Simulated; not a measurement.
Reactions of C$_{4}$H$_{13}$ClHfN$_{2}$O, SMILES `C[N](C)[Hf]([OH])([Cl])[N](C)C`.

Gas-phase electronic energies from the program, PBE0-D4/def2-TZVP geometries. CCSD(T)/CBS adds triple-zeta CCSD(T) − MP2 to the extrapolated MP2 energy (def2 sets, frozen cores). This one scheme is used for every species. DFT in def2-TZVPP. Elements past krypton have def2 core potentials. For Hf outer-core shells are correlated without core-valence functions, which leaves a few kJ/mol of doubt a bond. Each species was taken in one conformer, which may not be the lowest.

```json
{"reaction": "`C[N](C)[Hf]([OH])([Cl])[N](C)C` + `C#CN[SiH3]` → `C#[C][Hf]([OH])([Cl])[N](C)C` + `CN(C)N[SiH3]`", "PBE0-D4 (eV)": "1.47", "ωB97M-V (eV)": "1.38", "B2PLYP (eV)": "1.43", "CCSD(T)/CBS(def2) (eV)": "1.38"}
{"reaction": "`C[N](C)[Hf]([OH])([Cl])[N](C)C` + `CNC` → `C[N](C)[Hf]([OH])([N](C)C)[N](C)C` + HCl", "PBE0-D4 (eV)": "1.28", "ωB97M-V (eV)": "1.26", "B2PLYP (eV)": "1.29", "CCSD(T)/CBS(def2) (eV)": "1.22"}
{"reaction": "`C[N](C)[Hf]([OH])([Cl])[N](C)C` + `COB(Cl)OC` → `C[O][Hf]([Cl])([N](C)C)[N](C)C` + `COB(O)Cl`", "PBE0-D4 (eV)": "-0.07", "ωB97M-V (eV)": "-0.04", "B2PLYP (eV)": "-0.06", "CCSD(T)/CBS(def2) (eV)": "-0.04"}
{"reaction": "`C[N](C)[Hf]([OH])([Cl])[N](C)C` + `CNC` → `C[N](C)[Hf]([Cl])([N](C)C)[N](C)C` + H₂O", "PBE0-D4 (eV)": "0.61", "ωB97M-V (eV)": "0.65", "B2PLYP (eV)": "0.68", "CCSD(T)/CBS(def2) (eV)": "0.55"}
```

Largest T1 diagnostic: 0.015, for `C#[C][Hf]([OH])([Cl])[N](C)C`.

Wall-clock times of runs on species here (2 to 30 atoms): PBE0-D4/def2-TZVPP single point (12 runs), 0.2 to 16 s each on 2 to 11 threads, plus one NVIDIA H100 GPU for 5 of the runs; PBE0-D4/def2-TZVP vibrational analysis (7 runs), 0.8 s to 3.7 min each on 2 to 4 threads, plus one NVIDIA H100 GPU for one of the runs. They ran on various AMD EPYC and Arm Neoverse processors (where recorded). Some hosts and some GPUs were shared, and the program was a development build.
